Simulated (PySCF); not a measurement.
**La(CN)3 at several levels of theory**

Computed with PySCF 2.14.0 (density fitting, no spin-orbit coupling) at the geometry relaxed with BP86:

```xyz
7
La(CN)3 (singlet)
La    0.0000    0.0000   -0.4517
C     2.4048    0.0000    0.1682
N     3.5738    0.0000    0.3421
C    -1.2024    2.0826    0.1682
N    -1.7869    3.0950    0.3421
C    -1.2024   -2.0826    0.1682
N    -1.7869   -3.0950    0.3421
```

```csv
level,basis,state,HOMO (eV),gap (eV),charge on La1 (e),population of f-type functions on La1 (core shells left out),dipole about the centre of mass (D),largest force component (eV/Å)
BP86,"La def2-SVP with ECP46, C def2-SVP, N def2-SVP",singlet,-8.04,3.82,1.25,0.08,5.33,0.01
wB97X,the same,singlet,-12.04,10.39,1.47,0.09,5.88,2.20
BP86,"La def2-TZVP with ECP46, C def2-TZVP, N def2-TZVP",singlet,-8.22,3.87,1.54,0.07,5.45,0.89
BP86,"La x2c-SVPall, C x2c-SVPall, N x2c-SVPall",singlet,-8.03,3.83,1.31,0.11,5.30,0.37
```

Charges are Mulliken's, which hang on the basis. The relaxation used the grid (50, 194), these runs (75, 302) or, all-electron (x2c bases, spin-free X2C Hamiltonian), (99, 590).

Q: A further run in the first row's basis gives HOMO (eV) -8.69, gap (eV) 4.83, charge on La1 (e) 1.42, population of f-type functions on La1 (core shells left out) 0.08, dipole about the centre of mass (D) 5.57, largest force component (eV/Å) 1.07. Which level was it?
A. TPSSh
B. PBE0
C. PBE

A: A. The others give HOMO -7.92 eV (PBE); -9.56 eV (PBE0).

In the first row's basis the gap widens with exact exchange: 3.6 to 3.8 eV for PBE, BP86 (none); 4.8 to 5.9 eV for TPSSh, PBE0 (a fixed share); 10.4 eV for wB97X (rising or full at long range).

Run times: 7 timed runs behind this (inputs of 7 atoms) needed 8.3 to 51 s of wall time each (median 13 s), on 2 threads of Arm Neoverse N1. The hosts were shared, so the times are rough.
